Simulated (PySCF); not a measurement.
# Rn⁵⁶⁺ (radon, charge +56) across methods

[Ar] 3d10 4s2, closed-shell 1S. Computed with PySCF 2.14 in an uncontracted even-tempered set (17 s from 8.3 bohr⁻², ratio 2.5; 11 p from 11 bohr⁻², ratio 2.5; 7 d from 19 bohr⁻², ratio 2.5; 4 f from 48 bohr⁻², ratio 2.7; 4 g from 72 bohr⁻², ratio 2.7), with no relativity, point nucleus.

```tsv
method	E (hartree)	mean ε 3p (eV)	mean ε 3d (eV)	mean ε 4s (eV)	Σ⟨r²⟩ (bohr²)	⟨S²⟩
PBE	-19380.41	-6374.0	-5948.4	-3360.4	0.8580	0.000
UHF	-19380.01688	-6479.7	-6033.3	-3381.9	0.8584	0.000
M06-L	-19381.12	-6392.2	-5958.7	-3359.7	0.8579	0.000
PBE0	-19380.74	-6401.0	-5970.2	-3366.1	0.8581	0.000
MN15	-19383.36	-6361.2	-5948.2	-3363.9	0.8599	0.000
r2SCAN	-19381.17	-6388.9	-5957.1	-3359.1	0.8585	0.000
```

(1) Estimate the same row for LDA.

A non-relativistic calculation at this Z misses sizeable relativistic shifts. Spin-orbit coupling, which splits the p, d and f shells strongly at this Z, is absent.

Answers

(1) E (hartree) = -19370.38; mean ε 3p (eV) = -6372.0; mean ε 3d (eV) = -5947.6; mean ε 4s (eV) = -3361.0; Σ⟨r²⟩ (bohr²) = 0.8585; ⟨S²⟩ = 0.000.
